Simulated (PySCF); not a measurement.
Job file and geometry (Å, from GFN2-xTB) of an NMR shielding run on SMILES C[C@@H]1C[C@H]1N(C)BN, C5H13BN2, GIAO PBE0/pcSseg-1 NMR shielding, non-relativistic, gas phase (PySCF 2.14.0, density-fitted response routines); density fitting, a coarse starting grid and PySCF grid level 2 are the driver's defaults:

```
$ OMP_NUM_THREADS=1 python probes_run.py task.json out

{"job": {"kind": "nmr", "xc": "PBE0", "basis": "pcSseg-1"}, "charge": 0, "multiplicity": 1}
C      2.782314     0.050084     0.161174
C      1.382626     0.246259    -0.363056
C      0.566423     1.428450     0.067548
C      0.194440     0.051479     0.542856
N     -0.981629    -0.597567     0.058086
C     -0.751153    -1.982882    -0.287519
B     -2.269435    -0.023645     0.072379
N     -2.506668     1.253683     0.596687
H      2.851705     0.371266     1.198055
H      3.495558     0.628110    -0.425288
H      3.067069    -0.999748     0.107801
H      1.253044    -0.061528    -1.393824
H     -0.067682     1.892820    -0.671273
H      0.994216     2.116039     0.783049
H      0.431564    -0.177558     1.584189
H     -1.678158    -2.429716    -0.635823
H     -0.396296    -2.547116     0.583538
H      0.002224    -2.073785    -1.076295
H     -3.172053    -0.636228    -0.360473
H     -3.412533     1.684223     0.597075
H     -1.794493     1.824304     1.015345
```

Problem. What does the program print?

Solution. 
```
coarse grid: 16704 points
cycle   1  E = -332.2025949789  dE =  1.025e+00  |g| = 5.110e-01  |ddm| = 3.885e+00
cycle   2  E = -332.1930320342  dE =  9.563e-03  |g| = 5.753e-01  |ddm| = 9.561e-01
cycle   3  E = -332.2697406377  dE = -7.671e-02  |g| = 5.761e-02  |ddm| = 5.059e-01
cycle   4  E = -332.2703344928  dE = -5.939e-04  |g| = 2.592e-02  |ddm| = 5.717e-02
cycle   5  E = -332.2704820394  dE = -1.475e-04  |g| = 5.547e-03  |ddm| = 2.003e-02
cycle   6  E = -332.2704878483  dE = -5.809e-06  |g| = 2.200e-03  |ddm| = 5.352e-03
final grid: 159072 points
cycle   7  E = -332.3133148686  dE = -5.673e-05  |g| = 1.118e-02  |ddm| = 4.055e-02
cycle   8  E = -332.3132998243  dE =  1.504e-05  |g| = 1.385e-02  |ddm| = 2.248e-02
cycle   9  E = -332.3133458026  dE = -4.598e-05  |g| = 1.359e-03  |ddm| = 1.269e-02
cycle  10  E = -332.3133461844  dE = -3.817e-07  |g| = 3.114e-04  |ddm| = 1.159e-03
cycle  11  E = -332.3133462023  dE = -1.795e-08  |g| = 1.156e-04  |ddm| = 3.256e-04
cycle  12  E = -332.3133462053  dE = -2.995e-09  |g| = 2.337e-05  |ddm| = 1.103e-04
cycle  13  E = -332.3133462054  dE = -1.139e-10  |g| = 6.483e-06  |ddm| = 2.265e-05
converged SCF energy = -332.3133462054

GIAO shielding tensors (ppm)
atom      isotropic    diamagn.    paramagn.     s11        s22        s33       span
  0 C      166.717     245.181     -78.464    151.033    159.009    190.108     39.075
  1 C      170.740     253.374     -82.633    136.841    163.965    211.415     74.573
  2 C      168.561     255.426     -86.865    142.506    162.867    200.308     57.802
  3 C      146.847     250.246    -103.399    111.209    127.771    201.560     90.350
  4 N      175.302     324.446    -149.144     96.896    205.047    223.962    127.066
  5 C      143.766     244.946    -101.180    118.432    128.397    184.468     66.036
  6 B       76.765     198.128    -121.363     47.376     78.470    104.450     57.074
  7 N      193.675     318.925    -125.250    140.769    217.718    222.537     81.767
  8 H       31.574      30.144       1.430     26.877     29.677     38.168     11.291
  9 H       30.150      27.872       2.279     25.235     27.293     37.924     12.689
 10 H       30.052      29.225       0.827     24.849     28.079     37.230     12.381
 11 H       31.014      34.087      -3.073     25.168     29.391     38.483     13.315
 12 H       30.761      34.304      -3.543     26.118     27.870     38.295     12.177
 13 H       31.403      33.598      -2.195     26.051     28.151     40.007     13.956
 14 H       29.775      34.044      -4.268     23.071     29.299     36.955     13.884
 15 H       28.718      29.930      -1.212     24.202     27.094     34.858     10.656
 16 H       28.903      29.741      -0.837     25.211     26.076     35.424     10.213
 17 H       28.943      31.076      -2.133     24.017     28.284     34.528     10.511
 18 H       27.746      31.866      -4.120     24.868     28.492     29.877      5.009
 19 H       29.137      29.678      -0.541     23.555     25.149     38.707     15.152
 20 H       29.098      34.274      -5.177     21.585     30.623     35.085     13.499
```

Size and cost of the density-fitted run: 201 basis functions, 80 s wall time on 1 thread of an Arm Neoverse N1, shared host; peak memory 0.89 GiB.
